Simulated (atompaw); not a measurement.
## Reading a pseudo-wave (Bk (Z = 97))

Columns: radius, all-electron u(r) and pseudo u(r) of the 6d shell (level -1.91 eV) of berkelium in the configuration [Xe] 4f14 5d10 5f8 6s2 6p6 6d1 7s2 7p0; PBE, scalar-relativistic, PAW (atompaw) scheme, atompaw 4.2.0.5.

```tsv
r (bohr)	all-electron	pseudo
0.115	-0.0734	0.0001
0.231	0.1586	0.0007
0.346	0.0602	0.0023
0.462	-0.1381	0.0054
0.577	-0.2436	0.0105
0.692	-0.2367	0.0181
0.808	-0.1542	0.0289
0.923	-0.0381	0.0431
1.038	0.0847	0.0613
1.154	0.2001	0.0840
1.269	0.2994	0.1112
1.385	0.3821	0.1435
1.500	0.4472	0.1803
1.615	0.4972	0.2215
1.731	0.5344	0.2668
1.846	0.5603	0.3144
1.962	0.5772	0.3635
2.077	0.5866	0.4112
2.192	0.5902	0.4558
2.308	0.5892	0.4948
2.423	0.5846	0.5252
2.538	0.5773	0.5453
2.654	0.5679	0.5545
2.769	0.5569	0.5532
2.885	0.5447	0.5443
3.000	0.5317	0.5317
```

(1) How many radial nodes do the two functions have?

(2) Where does each function peak?

(3) Is the pseudo-wave norm-conserving?

Results:

(1) The all-electron 6d function has n − l − 1 = 3; the pseudo-wave has 0, since the states of the same l below it are removed with the core.

(2) Outermost all-electron maximum near 2.19 bohr, pseudo maximum near 2.65 bohr (to the table’s step).

(3) No, it belongs to a PAW set: the norm inside the radius is not constrained, and the difference is carried by the augmentation charge.

Cost: the atompaw run behind this took 9.6 s of wall time on one thread (processor not recorded).
